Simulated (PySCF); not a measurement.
## Er(CH3)3: from a saddle point downhill

PySCF 2.14.0, RKS BP86, Er lcecp-1-SVP with ECP57, C def2-SVP, H def2-SVP; non-relativistic Hamiltonian with scalar-relativistic core potentials where named; density fitting; no spin-orbit coupling. Relaxed within the symmetry of its start, the geometry (C3h) is

```xyz
13

Er    0.0000    0.0000    0.0000
C     2.3753   -0.0120    0.0000
H     2.8117    0.5168   -0.8842
H     2.8117    0.5168    0.8842
H     2.8326   -1.0310    0.0000
C    -1.1773    2.0631    0.0000
H    -1.8534    2.1766   -0.8842
H    -1.8534    2.1766    0.8842
H    -0.5235    2.9686    0.0000
C    -1.1980   -2.0511    0.0000
H    -0.9583   -2.6934   -0.8842
H    -0.9583   -2.6934    0.8842
H    -2.3092   -1.9376    0.0000
```

and its lowest harmonic modes are -83, -58, -58, -49, 96, 96 cm⁻¹ (negative: unstable). It was moved along the lowest mode and relaxed again, within the group C3 that the move left.

Question: Where does it end, and how much lower?

Answer: In C3, 0.153 eV lower, after 16 steps:
```xyz
13

Er    0.0000    0.0000   -0.8627
C     2.1722   -0.0015    0.0271
H     2.9679    0.3346   -0.6817
H     2.2311    0.6844    0.9057
H     2.4729   -1.0125    0.3903
C    -1.0848    1.8819    0.0271
H    -1.7738    2.4030   -0.6817
H    -1.7083    1.5900    0.9057
H    -0.3595    2.6478    0.3903
C    -1.0874   -1.8804    0.0271
H    -1.1942   -2.7376   -0.6817
H    -0.5229   -2.2744    0.9057
H    -2.1133   -1.6353    0.3903
```

Question: How do the contacts change?

Answer: 
| contact | saddle (Å) | end (Å) |
| --- | --- | --- |
| Er1–C2 (CH3) | 2.375 | 2.347 |
| Er1–C6 (CH3) | 2.375 | 2.347 |
| Er1–C10 (CH3) | 2.375 | 2.347 |


Question: Is the end a minimum?

Answer: Probably not: 3 of the modes stay unstable (below −25 cm⁻¹), though so soft as to be near the noise; lowest modes -41, -41, -36, 89, 114, 114 cm⁻¹.

An lcecp potential fixes the number of 4f electrons, so in runs with it no electron can move into or out of that shell.

State: singlet in the valence, with the 4f electrons in the core potential.

Cost: 4 timed runs behind this (inputs of 13 atoms) needed 43 s to 2.8 min of wall time each, on 2 threads of Arm Neoverse V1. The hosts were shared, so the times are rough.
